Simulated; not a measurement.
A nudged elastic band was laid between two geometries of CH4O + H5NSi (13 atoms, charge 0, multiplicity 1).

Level of theory: RKS PBE/def2-SVP.

```
movable images  : 9
climbing image  : yes
spring          : 5.0 eV/Å²
optimiser       : quadratic models (default)
start path      : through a guess of the saddle point
force threshold : 0.03 eV/Å
iteration limit : 60
end points      : relaxed
```

Initial state:

```xyz
13
Properties=species:S:1:pos:R:3
Si -0.546 -1.059 0.483
H 0.071 -1.127 -0.891
H -1.960 -0.546 0.335
H 0.220 -0.138 1.388
N -0.372 -2.667 1.166
H -0.392 1.088 -1.706
O -0.388 1.617 -0.888
C 0.916 2.143 -0.724
H -0.610 -2.778 2.157
H -0.774 -3.450 0.640
H 1.219 2.822 -1.557
H 1.699 1.354 -0.615
H 0.916 2.741 0.211
```

Final state:

```xyz
13
Properties=species:S:1:pos:R:3
Si -0.913 -0.476 0.837
H -0.820 1.015 -3.400
H -2.217 -0.866 0.219
H -1.054 0.323 2.106
N -0.037 -1.901 1.292
H -0.759 0.844 -2.650
O -0.216 0.496 -0.361
C 1.034 1.134 -0.194
H 0.694 -1.867 2.005
H 0.127 -2.661 0.628
H 1.307 1.636 -1.145
H 1.847 0.412 0.057
H 1.007 1.910 0.607
```

(1) What changes between the two ends?

(2) What energy profile does the band end with?

(3) What is the geometry of the highest image?

(4) What are the harmonic wavenumbers there?

The band took 41 iterations and roughly 21 core-minutes.

Answers

(1) Bonds broken: Si1–H2, H6–O7. Bonds formed: Si1–O7, H2–H6. CH4O + H5NSi becomes CH7NOSi + H2.

(2) It converged. The highest image is number 3 of 0 to 10, 1.04 eV above the first end and 1.74 eV above the last; the last end lies 0.71 eV below the first. A vibrational analysis at the climbing image gives one clearly imaginary mode, 976i cm⁻¹: a first-order saddle point. The orbitals stay closed-shell, which can raise the energy where a bond breaks towards radicals; this wasn't checked here.

```json
{"image": "0", "path coordinate (Å)": "0.00", "energy (eV)": "0.00", "Si1–H2 (Å)": "1.51", "H6–O7 (Å)": "0.97", "Si1–O7 (Å)": "3.01"}
{"image": "1", "path coordinate (Å)": "1.48", "energy (eV)": "0.06", "Si1–H2 (Å)": "1.51", "H6–O7 (Å)": "0.97", "Si1–O7 (Å)": "3.18"}
{"image": "2", "path coordinate (Å)": "2.95", "energy (eV)": "0.27", "Si1–H2 (Å)": "1.52", "H6–O7 (Å)": "0.98", "Si1–O7 (Å)": "2.90"}
{"image": "3", "path coordinate (Å)": "4.43", "energy (eV)": "1.04", "Si1–H2 (Å)": "1.78", "H6–O7 (Å)": "1.14", "Si1–O7 (Å)": "1.92"}
{"image": "4", "path coordinate (Å)": "5.20", "energy (eV)": "-0.09", "Si1–H2 (Å)": "2.33", "H6–O7 (Å)": "1.74", "Si1–O7 (Å)": "1.73"}
{"image": "5", "path coordinate (Å)": "5.96", "energy (eV)": "-0.59", "Si1–H2 (Å)": "3.04", "H6–O7 (Å)": "2.18", "Si1–O7 (Å)": "1.69"}
{"image": "6", "path coordinate (Å)": "6.73", "energy (eV)": "-0.68", "Si1–H2 (Å)": "3.63", "H6–O7 (Å)": "2.46", "Si1–O7 (Å)": "1.69"}
{"image": "7", "path coordinate (Å)": "7.50", "energy (eV)": "-0.69", "Si1–H2 (Å)": "4.02", "H6–O7 (Å)": "2.47", "Si1–O7 (Å)": "1.69"}
{"image": "8", "path coordinate (Å)": "8.27", "energy (eV)": "-0.70", "Si1–H2 (Å)": "4.24", "H6–O7 (Å)": "2.43", "Si1–O7 (Å)": "1.69"}
{"image": "9", "path coordinate (Å)": "9.04", "energy (eV)": "-0.70", "Si1–H2 (Å)": "4.39", "H6–O7 (Å)": "2.39", "Si1–O7 (Å)": "1.69"}
{"image": "10", "path coordinate (Å)": "9.81", "energy (eV)": "-0.71", "Si1–H2 (Å)": "4.49", "H6–O7 (Å)": "2.38", "Si1–O7 (Å)": "1.69"}
```

(3) 
```xyz
13
Properties=species:S:1:pos:R:3
Si -0.942 -0.450 0.386
H -0.857 -0.935 -1.321
H -2.448 -0.492 0.311
H -0.695 0.347 1.665
N 0.097 -1.796 0.737
H -0.395 0.119 -1.385
O -0.283 1.008 -0.677
C 1.008 1.583 -0.440
H 0.355 -1.993 1.707
H 0.141 -2.621 0.136
H 1.234 2.303 -1.250
H 1.800 0.804 -0.396
H 0.985 2.123 0.527
```

(4) 976i, 75, 100, 179, 240, 354, 421, 491, 623, 646, 813, 846, 902, 924, 983, 1017, 1061, 1118, 1134, 1309, 1396, 1417, 1423, 1470, 1583, 1951, 2041, 2119, 2958, 3054, 3081, 3484, 3599 cm⁻¹.

The run took 11 min on 2 threads of Arm Neoverse V1 (shared host), peak memory 0.14 GiB.
